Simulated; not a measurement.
The numbers below are computed, except where a source is named.
Correlation energies from several functionals, in hartree. Species: Li [He] 2s1; Cr12+ [Ne] 3s2; Lr2+ [Rn] 5f14 7s1; Kr [Kr]; Lr2+ [Rn] 5f14 7s1. Level of theory: non-relativistic Kohn-Sham, PBE, spin-polarised, spherical densities, point nucleus (a radial shooting solver on a logarithmic mesh with Libxc functionals). Every spin shell is full or empty, so the densities are truly spherical. Functionals are evaluated on that one density, not self-consistently.

functional,Li,Cr12+,Lr2+,Kr,Lr2+
PW92,-0.15072,-1.2024,-11.006,-3.2686,-11.006
VWN5,-0.15140,-1.2079,-11.049,-3.2833,-11.049
Wigner,-0.10418,-0.65153,-5.4796,-1.9084,-5.4796
Chachiyo,-0.14757,-1.1874,-10.897,-3.2210,-10.897
PBE,-0.051003,-0.47835,-6.6309,-1.7639,-6.6309
P86,-0.052195,-0.59953,-7.4165,-2.0059,-7.4165
AM05,-0.13163,-1.0856,-10.431,-3.0206,-10.431
OP (B88),-0.061891,-0.55183,-5.5729,-1.6891,-5.5729
TPSS,-0.049222,-0.48331,-6.6258,-1.7674,-6.6258
revTPSS,-0.052254,-0.49243,-6.6707,-1.7946,-6.6707
SCAN,-0.045993,-0.49132,-6.6987,-1.7592,-6.6987
r2SCAN,-0.046039,-0.49646,-6.7019,-1.7733,-6.7019
B95,-0.054075,-0.65487,-8.3099,-2.1117,-8.3099

Time and hardware: 5 timed runs behind this took 0.15 to 0.52 s of wall time each (median 0.28 s), on one thread (processor not recorded).
